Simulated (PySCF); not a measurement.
Compound: C7H12N2.
Atom-mapped SMILES: `[CH2:1]=[CH:2][N:3]1[CH2:4][CH2:5][CH2:6][N:7]1[CH:8]=[CH2:9]` (hydrogens: H10, H11 on C1; H12 on C2; H13, H14 on C4; H15, H16 on C5; H17, H18 on C6; H19 on C8; H20, H21 on C9)

Structure used (PBE0-D3(BJ)/def2-SVP), in Å, numbered top down from 1:
```xyz
21
C7H12N2 angstrom
C     -1.8896   -1.6358   -0.1736
C     -0.5952   -1.3526   -0.3936
N      0.0785   -0.2289    0.0305
C     -0.6223    1.0094    0.3482
C      0.3473    2.1062   -0.0980
C      1.1976    1.3658   -1.1313
N      1.3252    0.0378   -0.5481
C      2.4271   -0.1899    0.2837
C      2.4303   -0.8549    1.4439
H     -2.3031   -2.5750   -0.5409
H     -2.5513   -0.9752    0.3901
H      0.0546   -2.0497   -0.9307
H     -0.8802    1.0775    1.4175
H     -1.5660    1.0430   -0.2271
H      0.9834    2.4277    0.7410
H     -0.1683    2.9903   -0.4979
H      2.1856    1.8134   -1.3030
H      0.6742    1.2914   -2.0990
H      3.3584    0.1874   -0.1519
H      1.5084   -1.2517    1.8730
H      3.3719   -1.0288    1.9653
```

Computed at PBE0/pcSseg-1 (PySCF, non-relativistic), with Q(14N) = 0.02044 b: N3, 14N (I = 1): χzz = -6.828 MHz, η = 0.391; N7, 14N (I = 1): χzz = -6.584 MHz, η = 0.420.

Problem. Where would the pure quadrupole (NQR) lines of 14N at N3 fall for the rigid, isolated species?

Solution. From ν± = (3/4)|χ|(1 ± η/3) and ν0 = |χ|η/2: ν+ 5.788 MHz, ν− 4.454 MHz, ν0 1.334 MHz (hydrazine nitrogen).

Problem. Where would the pure quadrupole (NQR) lines of 14N at N7 fall for the rigid, isolated species?

Solution. From ν± = (3/4)|χ|(1 ± η/3) and ν0 = |χ|η/2: ν+ 5.629 MHz, ν− 4.246 MHz, ν0 1.383 MHz (hydrazine nitrogen).

In a crystal, neighbours and librations shift these lines. A larger basis could move these couplings by a tenth or more.

One conformer stands for the species.

The PBE0/pcSseg-1 NMR shielding run behind this (21 atoms in its input) took 28 s of wall time on one thread of Intel Xeon 6975P-C, with a peak memory of 1 GiB. The host was shared with other jobs.
